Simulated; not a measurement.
Z-matrix (Å, degrees):
```
C
Mo 1 2.101
H 1 1.094 2 107.5
H 1 1.090 2 113.1 3 120.7
H 1 1.094 2 107.5 3 -118.7
N 2 1.718 1 103.6 3 -178.3
N 2 1.718 1 103.6 3 -62.9
Cl 2 2.283 1 113.2 3 59.4
H 6 1.012 2 153.0 1 122.2
H 7 1.012 2 153.0 1 -122.2
```

The species carries charge 0 and has multiplicity 1. Mo: def2 effective core potential.

(1) List the PBE0/def2-TZVPP orbital energies in eV (the Gaussian-basis code of the program). (Estimate.)

Answers

(1) The calculation gave: Occupied: -2767.03, -391.79, -391.79, -278.02, -258.88, -197.11, -197.05, -197.03, -72.76, -45.69, -45.42, -45.03, -22.45, -22.16, -22.16, -19.25, -13.58, -13.25, -11.75, -11.66, -10.86, -9.98, -9.96, -9.28, -8.88, -8.75, -8.19, -8.02. Lowest empty: -2.26, -1.35, -0.85, -0.35, 0.23, 0.25, 1.09, 1.22.
